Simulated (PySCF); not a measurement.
**What settings do to a single point of Yb(HCOO)2**

The sound run of Yb(HCOO)2 (singlet in the valence; each metal's 4f electrons, 14 of them, lie in its core potential, out of spins and levels) uses PySCF 2.14.0, RKS TPSS, Yb lcecp-0-SVP with ECP60, O def2-SVP, C def2-SVP, H def2-SVP; non-relativistic Hamiltonian with scalar-relativistic core potentials where named; density fitting; no spin-orbit coupling, grid (50, 194), threshold 1e-8 Eh and 55 cycles, at the relaxed geometry:

```xyz
9

Yb    0.0000    0.0000    0.0000
O     0.7950    0.7950    2.1220
O    -0.7950   -0.7950    2.1220
C     0.0000    0.0000    2.7222
H     0.0000    0.0000    3.8379
O     0.7950   -0.7950   -2.1220
O    -0.7950    0.7950   -2.1220
C     0.0000    0.0000   -2.7222
H     0.0000    0.0000   -3.8379
```

There Yb1 has a Mulliken charge of 0.92 e and the dipole about the centre of mass is 0.00 D. Each run below changes one thing and starts from free metal ions and neutral atoms unless it says otherwise; with 55 cycles, smearing, a level shift and second-order steps follow where DIIS fails, and their cycles count. Energy shifts count from the sound run. On f atoms grids over 110 angular points are at least (60, 302).

```csv
change,outcome,cycles,energy shift (eV),largest force component (eV/Å),charge on Yb1 (e),dipole about the centre of mass (D)
"grid (40, 110)",converged,9,0.0258,0.05,0.92,0.00
```

Question: One further run converged with energy shift (eV) 140.23, largest force component (eV/Å) 600.14, charge on Yb1 (e) 0.85, dipole about the centre of mass (D) 2.60. Which change was it?
A. start from a density of up to 30 smeared cycles (not counted)
B. all coordinates × 1.05
C. O3 put 0.8 Å from Yb1, limit 74 cycles

Answer: C.

Question: And the other changes listed?

Answer: 
| change | outcome | cycles | energy shift (eV) | largest force component (eV/Å) | charge on Yb1 (e) | dipole about the centre of mass (D) |
| --- | --- | --- | --- | --- | --- | --- |
| all coordinates × 1.05 | converged | 9 | 0.73 | 2.38 | 0.97 | 0.00 |
| start from a density of up to 30 smeared cycles (not counted) | converged | 7 | 0.0000 | 0.00 | 0.92 | 0.00 |

Unsound on purpose, so not properties of the compound: O3 put 0.8 Å from Yb1, limit 74 cycles.

Forces carry noise of the integration grid, about 0.01 to 0.03 eV/Å.

No frequency check is given that shows the relaxed geometry to be a minimum. An lcecp potential fixes the number of 4f electrons, so in runs with it no electron can move into or out of that shell.

Cost: 6 timed runs behind this (inputs of 9 atoms) needed 29 s to 6.2 min of wall time each (median 68 s), on 2 threads of Intel Xeon at 2.5 GHz (Skylake/Cascade Lake). The hosts were shared with other jobs.
